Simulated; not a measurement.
Input:
A basis named .json is the Basis Set Exchange file of that set.

Input:
```yaml
crystal:
  periodic: [false, false, false]
  atoms:
    - {symbol: Ti, position_ang: [-0.00000000, 0.00000000, -0.00000000]}
    - {symbol: F, position_ang: [-1.51471230, -0.93382908, 0.02815765]}
    - {symbol: F, position_ang: [0.01926686, 1.64401253, -0.68120082]}
    - {symbol: F, position_ang: [1.49544544, -0.71018345, 0.65304317]}
basis:
  gaussian:
    orbitals: def2-TZVPPD.json
hamiltonian:
  xc: hf
magnetization: {spin_polarized: true, initial_magnetization: 1}
```

Which total energy does the run end on?

-1147.10694 Eh (HF/def2-TZVPPD). The basis has 187 functions.

The spin state was set by rule; other spins were not relaxed.
